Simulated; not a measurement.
Coulomb parameter of the 5f shell of the curium ion Cm3+ in the model configuration [Rn] 5f5.5 7s1.5, as a second difference U = [E(n + 0.5) + E(n - 0.5) - 2 E(n)] / (0.5)^2 with all orbitals relaxed. "Bare": the charge of the atom changes with n. "Screened": the 7s shell takes up the change at fixed total charge, which measures U(5f,5f) + U(7s,7s) - 2 U(5f,7s). Calculated with a radial shooting solver on a logarithmic mesh with Libxc functionals: scalar-relativistic Kohn-Sham, r2SCAN, spin-unpolarised, spherical densities, finite nucleus; meta-GGA in the generalised Kohn-Sham scheme; Fermi nuclear charge, rms radius 5.8153 fm.

| case | configuration | E - E(n) (eV) |
|---|---|---|
| start | [Rn] 5f5.5 7s1.5 | 0.000 |
| bare +0.5 | [Rn] 5f6 7s1.5 | -18.153 |
| bare -0.5 | [Rn] 5f5 7s1.5 | 22.054 |
| screened +0.5 | [Rn] 5f6 7s1 | -6.565 |
| screened -0.5 | [Rn] 5f5 7s2 | 7.666 |

U(bare) = 15.604 eV, U(screened by 7s) = 4.404 eV, against the Slater integral F0(5f,5f) = 21.786 eV with frozen orbitals.

Timing: 5 timed runs behind this needed 0.2 to 0.21 s of wall time each (median 0.2 s), on one thread (processor not recorded).
